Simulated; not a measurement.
Valence configurations of Cn I (all share [Rn]). Method: scalar-relativistic Kohn-Sham, SCAN, spin-unpolarised, spherical densities, finite nucleus; meta-GGA in the generalised Kohn-Sham scheme; Fermi nuclear charge, rms radius 6.07 fm (estimated from 0.836 A^(1/3) + 0.57 fm); computed with a radial shooting solver on a logarithmic mesh with Libxc functionals. Energies are relative to 5f14 6d10 7s2; eigenvalues in eV.

valence	E (eV)	e(5f)	e(6d)	e(7p)	e(7s)
5f14 6d10 7s2	0.000	-73.111	-8.353	-	-9.517
5f14 6d10 7s1 7p1	9.275	-75.758	-10.896	-1.995	-11.741
5f14 6d8 7s2 7p2	19.419	-81.961	-15.139	-3.365	-14.473
5f13 6d10 7s2 7p1	77.259	-84.210	-13.002	-2.183	-12.354
5f13 6d8 7s2 7p3	103.09	-93.070	-19.577	-4.373	-16.796
5f14 6d10 7p2	19.370	-78.017	-13.061	-2.929	-
5f14 6d9 7s2 7p1	8.679	-77.687	-11.919	-2.201	-12.188
5f14 6d7 7s2 7p3	32.331	-86.318	-18.452	-4.302	-16.616
5f14 6d9 7s1 7p2	19.198	-79.963	-14.054	-3.135	-14.128
5f14 6d9.5 7s2 7p0.5	4.080	-75.471	-10.217	-1.543	-10.933

A standard periodic table (an extrapolation for this element) lists [Rn] 5f14 6d10 7s2 as the ground configuration; this level of theory agrees among the configurations tried. The energies are those of spherical spin-averaged densities, not of single terms.

Run times: 10 timed runs behind this needed 0.13 to 0.16 s of wall time each (median 0.15 s), on one thread (processor not recorded).
